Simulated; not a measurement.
The americium ion Am64+, configuration [Ar] 3d10 4s2 4p1. Method: Dirac Kohn-Sham, relativistic LDA (MacDonald-Vosko exchange, VWN5 correlation), spin-unpolarised, spherical densities, finite nucleus; open shells fill j = l - 1/2 first; Fermi nuclear charge, rms radius 5.9048 fm; computed with a radial shooting solver on a logarithmic mesh with Libxc functionals.

Normalised radial functions P(r) = r R(r) (large component), r in bohr:

| r | 3s1/2 | 4p1/2 | 4p3/2 |
|---|---|---|---|
| 0.001362 | 0.7458 | 0.0956 | 0.0146 |
| 0.001731 | 0.8477 | 0.1195 | 0.0225 |
| 0.0022 | 0.9502 | 0.1503 | 0.0345 |
| 0.002775 | 1.0426 | 0.1886 | 0.0519 |
| 0.003528 | 1.1201 | 0.2396 | 0.0785 |
| 0.004449 | 1.1622 | 0.3027 | 0.1159 |
| 0.005656 | 1.1504 | 0.3854 | 0.1714 |
| 0.007132 | 1.0604 | 0.4844 | 0.2461 |
| 0.009067 | 0.8578 | 0.6068 | 0.3502 |
| 0.01153 | 0.5199 | 0.7447 | 0.4845 |
| 0.01454 | 0.0578 | 0.8797 | 0.6399 |
| 0.01848 | -0.5324 | 0.9934 | 0.8120 |
| 0.0233 | -1.1314 | 1.0347 | 0.9563 |
| 0.02963 | -1.6272 | 0.9441 | 1.0234 |
| 0.03766 | -1.7833 | 0.6522 | 0.9246 |
| 0.0475 | -1.4141 | 0.1485 | 0.5956 |
| 0.06038 | -0.4201 | -0.5409 | -0.0056 |
| 0.07614 | 0.9507 | -1.1718 | -0.7267 |
| 0.0968 | 2.3067 | -1.4461 | -1.3143 |
| 0.1231 | 3.0055 | -1.0086 | -1.3226 |
| 0.1552 | 2.7732 | 0.1069 | -0.5393 |
| 0.1973 | 1.8556 | 1.4788 | 0.8342 |
| 0.2488 | 0.8995 | 2.2496 | 1.9548 |
| 0.3163 | 0.2825 | 2.0286 | 2.1569 |
| 0.3989 | 0.0569 | 1.1866 | 1.4705 |
| 0.5071 | 0.0058 | 0.4183 | 0.6043 |
| 0.6446 | 0.0003 | 0.0821 | 0.1397 |
| 0.8129 | 0.0000 | 0.0086 | 0.0175 |

3s1/2: eigenvalue -9780.6 eV, 2 radial nodes at r = 0.0149, 0.0651 bohr, <r> = 0.138 bohr, 90 % of the charge inside 0.204 bohr. 4p1/2: eigenvalue -4694.6 eV, 2 radial nodes at r = 0.0502, 0.152 bohr, <r> = 0.267 bohr, 90 % of the charge inside 0.383 bohr. 4p3/2 (empty): eigenvalue -4312.7 eV, 2 radial nodes at r = 0.0603, 0.172 bohr, <r> = 0.292 bohr, 90 % of the charge inside 0.416 bohr.

Run time: the run behind this needed 0.09 s (wall time) on one thread (processor not recorded).
